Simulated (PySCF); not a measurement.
Species: nitrobenzene, C₆H₅NO₂.
Bonds: O1–N2 (double), N2–O3, N2–C4, C4–C5 (aromatic), C5–C6 (aromatic), C6–C7 (aromatic), C7–C8 (aromatic), C8–C9 (aromatic), C4–C9 (aromatic). Hydrogens: H10 on C5; H11 on C6; H12 on C7; H13 on C8; H14 on C9.

All values: PBE0/pcSseg-1 and wB97X-D/def2-SVPD (PySCF, non-relativistic), on one gas-phase PBE0-D3(BJ)/def2-SVP geometry that isn't relaxed in the solvent. The solvent is an IEF-PCM continuum (Bondi radii, 1.10 Å for H, scaled by 1.2). Specific hydrogen bonds and non-electrostatic terms are outside this model.

Gas phase at PBE0/pcSseg-1: HOMO -8.17 eV, LUMO -2.49 eV, dipole 4.54 D.

Question: What does the continuum do to the energy, the frontier levels and the dipole at PBE0/pcSseg-1 in cyclohexane and chloroform?

Answer: 
| solvent | ε | E(solvent) − E(gas) (kcal/mol) | polarisation term (kcal/mol) | distortion of the solute (kcal/mol) | HOMO (eV) | LUMO (eV) | dipole (D) |
| --- | --- | --- | --- | --- | --- | --- | --- |
| cyclohexane | 2.017 | -2.41 | -2.56 | 0.15 | -8.05 | -2.50 | 5.03 |
| chloroform | 4.711 | -4.32 | -4.80 | 0.48 | -7.97 | -2.53 | 5.42 |

Polarisation term: ½ Σ q·V over the induced surface charges. Distortion: the rise of the solute's own energy as its density leaves the gas-phase optimum. From cyclohexane to chloroform the lowering changes by a factor 1.79, Onsager's factor (ε − 1)/(2ε + 1) by 1.76 and ε itself by 2.3.

Question: Which radius a makes the point-dipole formula ΔE = −[(ε − 1)/(2ε + 1)]·μ²/a³ give the value in chloroform, with the gas-phase dipole?

Answer: μ = 1.786 au and |ΔE| = 0.00688 Eh give a = 2.90 Å; the farthest nucleus lies 3.08 Å from the centroid of the nuclei, so such a sphere wouldn't even hold the nuclei. The formula assumes a rigid point dipole at the centre of a sphere.

Question: Which ESP-fitted charges (PBE0/pcSseg-1) respond most in chloroform (means over atoms taken as equivalent)?

Answer: 
```
  atoms                       environment  gas (e)  solvent (e)  change
  O1/O3                      nitro oxygen   -0.411       -0.442  -0.031
     N2                    nitro nitrogen   +0.683       +0.711  +0.028
H11/H13                 aromatic hydrogen   +0.142       +0.154  +0.012
  C5/C9                aromatic CH carbon   -0.238       -0.250  -0.012
    H12                 aromatic hydrogen   +0.157       +0.170  +0.013
H10/H14                 aromatic hydrogen   +0.183       +0.194  +0.011
     C4  aromatic carbon bearing nitrogen   +0.123       +0.125  +0.002
     C7                aromatic CH carbon   -0.177       -0.175  +0.002
```

Question: How do the nuclear quadrupole coupling constants eQVzz/h respond in chloroform?

Answer: 
```csv
nucleus,Q (barn),gas (MHz),solvent (MHz),η gas,η solvent
17O at O1,-0.0256,13.99,13.84,0.56,0.58
14N at N2,0.02044,-1.19,-1.39,0.69,0.64
17O at O3,-0.0256,13.99,13.84,0.56,0.58
```

Gas phase at wB97X-D/def2-SVPD: HOMO -9.94 eV, LUMO -0.90 eV, dipole 4.65 D.

Question: What does the continuum do to the energy, the frontier levels and the dipole at wB97X-D/def2-SVPD in chloroform?

Answer: 
```json
{"solvent": "chloroform", "ε": "4.711", "E(solvent) − E(gas) (kcal/mol)": "-4.34", "polarisation term (kcal/mol)": "-4.91", "distortion of the solute (kcal/mol)": "0.57", "HOMO (eV)": "-9.73", "LUMO (eV)": "-0.96", "dipole (D)": "5.64"}
```

Question: How does the static polarisability (wB97X-D/def2-SVPD, frozen core, with the continuum's full static response) change?

Answer: 
```
    medium  isotropic (au)  principal values (au)  ⟨r²⟩ of the electrons (bohr²)
       gas            84.8      48.5, 95.0, 111.0                         1115.3
chloroform           109.0     59.7, 124.1, 143.1                         1114.9
```

The isotropic value in chloroform is 1.28 times the gas-phase one; no cavity-field correction is applied. ⟨r²⟩ is taken about the centre of nuclear charge.

Shape of the structure used: `[O:1]=[N+:2]([O-:3])[c:4]1[cH:5][cH:6][cH:7][cH:8][cH:9]1`: O1–N2–C4–C5 179°.

wB97X-D is run here without its empirical dispersion term; that term would change no orbital, density or response property at a fixed geometry.

Wall-clock times with 14 atoms in the input: PBE0/pcSseg-1 NMR shielding (3 runs), 21 to 28 s each; TDDFT wB97X-D/def2-SVPD (2 runs), 52 s to 3.6 min each. They ran on one thread of Arm Neoverse V1. The times give a sense of scale, and aren't a controlled comparison. The hosts were shared with other jobs, which can slow a run.
